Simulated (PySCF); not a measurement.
C10H9F.
Atom-mapped SMILES: `[F:1][C:2]1=[CH:3][c:4]2[cH:5][cH:6][cH:7][cH:8][c:9]2[CH2:10][CH2:11]1` (hydrogens: H12 on C3; H13 on C5; H14 on C6; H15 on C7; H16 on C8; H17, H18 on C10; H19, H20 on C11)

Method: PBE0-D3(BJ)/def2-SVP geometry optimisation, gas phase (PySCF 2.14.0).

Question: Give the optimised bond lengths and angles.

Answer: 
```tsv
bond	length (Å)	order
F1–C2	1.333	single
C2=C3	1.339	double
C3–C4	1.462	single
C4–C5	1.400	aromatic
C5–C6	1.393	aromatic
C6–C7	1.393	aromatic
C7–C8	1.396	aromatic
C8–C9	1.392	aromatic
C9–C10	1.507	single
C10–C11	1.525	single
C2–C11	1.491	single
C4–C9	1.412	aromatic
C3–H12	1.092	single
C5–H13	1.093	single
C6–H14	1.093	single
C7–H15	1.093	single
C8–H16	1.094	single
C10–H17, C10–H18	1.103	single
C11–H19, C11–H20	1.104	single
```

Bonds in one row agree within 0.01 Å and their mean is given. Orders are formal, as drawn. A selection of angles:
```tsv
angle	degrees
F1–C2–C3	121.2
F1–C2–C11	115.4
C3–C2–C11	123.3
C2–C3–C4	120.0
C3–C4–C5	121.5
C3–C4–C9	119.2
C5–C4–C9	119.2
C4–C5–C6	120.8
C5–C6–C7	119.9
C6–C7–C8	119.7
C7–C8–C9	121.0
C8–C9–C10	122.2
C4–C9–C8	119.4
C4–C9–C10	118.3
C9–C10–C11	112.9
C2–C11–C10	110.2
```

Torsions: F1–C2–C3–C4 -176° (antiperiplanar); C2–C3–C4–C5 165° (antiperiplanar); C8–C9–C10–C11 -148° (anticlinal); C9–C10–C11–C2 -45° (synclinal); F1–C2–C11–C10 -154° (antiperiplanar). The mirror-image conformer, all signs reversed, is as good.

The 11 C–C bonds span 1.339 Å (C2=C3, drawn double) to 1.525 Å (C10–C11, drawn single), a spread of 0.186 Å. Of the pairs four or more bonds apart, H16···H18 is among the closest relative to their van der Waals radii: 2.45 Å, 102 % of the sum of Bondi's values. The 6-membered ring C2–C3–C4–C9–C10–C11 has internal angles of 110.2° to 123.3° (sum 704°, against 720° for a flat polygon); it is puckered, 0.16 Å rms from its mean plane, widest ring torsion 45°. The 6-membered ring C4–C5–C6–C7–C8–C9 has internal angles of 119.2° to 121.0°; it is planar, 0.00 Å rms from its mean plane, widest ring torsion 1°.

Point group: C1 (no symmetry element, even within 0.4 Å). PBE0-D3(BJ)/def2-SVP frequencies: not computed here. One conformer, not necessarily the lowest.

The PBE0-D3(BJ)/def2-SVP geometry optimisation behind this (20 atoms in its input) needed 79 s of wall time on 2 threads of Intel Xeon Platinum 8488C, with a peak memory of 0.97 GiB. The host was shared, so the time is rough.
